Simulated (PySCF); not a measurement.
Predicted microwave data (CAM-B3LYP/def2-SVPD in PySCF (dipole) on a GFN2-xTB geometry, gas phase) for one isomer of C7H8NP:

```
Rotational constants : A = 2824, B = 861.0, C = 759.1 MHz
Dipole components    : |μa| = 2.59 D, |μb| = 1.37 D, |μc| = 1.20 D
Inertial defect      : -100.18 u·Å²
κ                    : -0.90
```

Task: Which structure is it? (One computed conformer of each.)
A. `[CH2:1]=[CH:2][PH:3][c:4]1[cH:5][cH:6][cH:7][n:8][cH:9]1` with C1–C2–P3–C4 118°, C2–P3–C4–C5 77°
B. `[CH2:1]=[CH:2][c:3]1[n:4][cH:5][p:6][cH:7][c:8]1[CH3:9]` with C1–C2–C3–N4 0°
C. `[CH:1]#[C:2][CH2:3][n:4]1[cH:5][p:6][c:7]([CH3:8])[cH:9]1` with C2–C3–N4–C5 -87°

Result: C. It is C#CCn1cpc(C)c1, a near-prolate asymmetric top, point group C1. The candidates at the same level (rigid rotor, commonest isotopes):

```tsv
SMILES	A (MHz)	B (MHz)	C (MHz)	μa (D)	μb (D)	μc (D)	Δ (u·Å²)	point group	rotor
C=Cc1ncpcc1C	2353	1183	791.3	0.93	1.93	0.00	-3.14	Cs	asymmetric top
C=CPc1cccnc1	3080	827.9	796.8	0.74	1.55	0.77	-140.28	C1	near-prolate asymmetric top
C#CCn1cpc(C)c1	2824	861.0	759.1	2.59	1.37	1.20	-100.18	C1	near-prolate asymmetric top
```

`C=Cc1ncpcc1C` has B 37 % too high; `C=CPc1cccnc1` has A 9 % too high. No structure here is proved a minimum.

Timing: 3 timed runs behind this (TDDFT CAM-B3LYP/def2-SVPD; inputs of 17 atoms) needed 48 s to 3.6 min of wall time each, on one thread of AMD EPYC 7R43 or Intel Xeon 6975P-C (where recorded). Some hosts were shared with other jobs, which can slow a run.
